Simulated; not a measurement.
Results of a calculation; reference values are marked as such.
Species: Lr III. Configuration: [Rn] 5f14 7s0.75 6f0.25 (fractional occupations, a model configuration).

Code: a radial shooting solver on a logarithmic mesh with Libxc functionals. Model: scalar-relativistic Kohn-Sham, r2SCAN, spin-polarised, spherical densities, finite nucleus; open shells are filled with parallel spins first (spin-orbit coupling, left out, can overturn this in heavy ions); meta-GGA in the generalised Kohn-Sham scheme; Fermi nuclear charge, rms radius 5.95 fm (estimated from 0.836 A^(1/3) + 0.57 fm).

Energy parts (hartree):
total: -37495.7725
kinetic: 46614.2297
electron-nucleus: -97182.7900
Hartree: 13654.3735
exchange-correlation: -581.5857

Orbitals (lengths in bohr, moments of r in powers of bohr; r(max) is where P^2 peaks; r(90%) holds 90 % of the orbital's charge):
orbital  occ.  eigenvalue (hartree)      <r>      <r^2>  r(90%)    r(max)
1s up       1             -5656.666  0.01142  0.0001869  0.0215  0.006490
1s down     1             -5656.666  0.01142  0.0001869  0.0215  0.006490
2s up       1             -1108.839  0.04789   0.002747  0.0753   0.04014
2s down     1             -1108.838  0.04789   0.002747  0.0753   0.04014
2p up       3             -878.2724  0.04633   0.002641  0.0761   0.03566
2p down     3             -878.2723  0.04633   0.002641  0.0761   0.03566
3s up       1             -290.7943   0.1240    0.01766   0.183    0.1147
3s down     1             -290.7943   0.1240    0.01766   0.183    0.1147
3p up       3             -228.2091   0.1311    0.01999   0.196    0.1205
3p down     3             -228.2091   0.1311    0.01999   0.196    0.1205
3d up       5             -183.0950   0.1202    0.01687   0.186   0.09926
3d down     5             -183.0949   0.1202    0.01687   0.186   0.09926
4s up       1             -79.55414   0.2657    0.07966   0.379    0.2543
4s down     1             -79.55375   0.2657    0.07966   0.379    0.2543
4p up       3             -59.16755   0.2913    0.09633   0.420    0.2774
4p down     3             -59.16709   0.2913    0.09633   0.420    0.2774
4d up       5             -41.88603   0.3010     0.1041   0.443    0.2799
4d down     5             -41.88553   0.3010     0.1041   0.443    0.2799
4f up       7             -24.77825   0.2898    0.09727   0.443    0.2389
4f down     7             -24.77788   0.2898    0.09727   0.443    0.2389
5s up       1             -19.13619   0.5373     0.3226   0.756    0.5156
5s down     1             -19.13596   0.5373     0.3225   0.756    0.5156
5p up       3             -12.58645   0.6115     0.4195   0.867    0.5795
5p down     3             -12.58630   0.6115     0.4195   0.867    0.5795
5d up       5              -6.57270   0.7026     0.5605    1.02    0.6430
5d down     5              -6.57217   0.7026     0.5605    1.02    0.6429
6s down     1              -3.30042    1.176      1.545    1.67     1.075
6s up       1              -3.30038    1.176      1.546    1.67     1.074
6p up       3              -1.77251    1.493      2.510    2.16     1.314
6p down     3              -1.76951    1.484      2.475    2.14     1.313
5f up       7              -1.09042   0.9839      1.176    1.56    0.7610
5f down     7              -1.08825   0.9806      1.164    1.55    0.7608
7s up    0.75              -0.70135    2.986      9.939    4.26     2.680
7s down     0              -0.63953    2.955      9.759    4.23     2.652
6d up       0              -0.60361    2.402      6.687    3.67     1.916
6d down     0              -0.56951    2.321      6.232    3.53     1.861
7p up       0              -0.44784    3.972      17.63    5.70     3.535
6f up    0.25              -0.18866    6.549      48.05    9.56     5.856

The highest occupied level is 6f up at -5.134 eV. The configuration is held as typed, so some empty levels lie below it. The spin density at the nucleus is 462.3 e/bohr^3 (1s 2.0, 2s 0.6, 3s 0.6, 4s -0.1, 5s 1.6, 6s 4.8, 7s 452.8).

Cost: the run behind this took 0.4 s on one thread (processor not recorded).
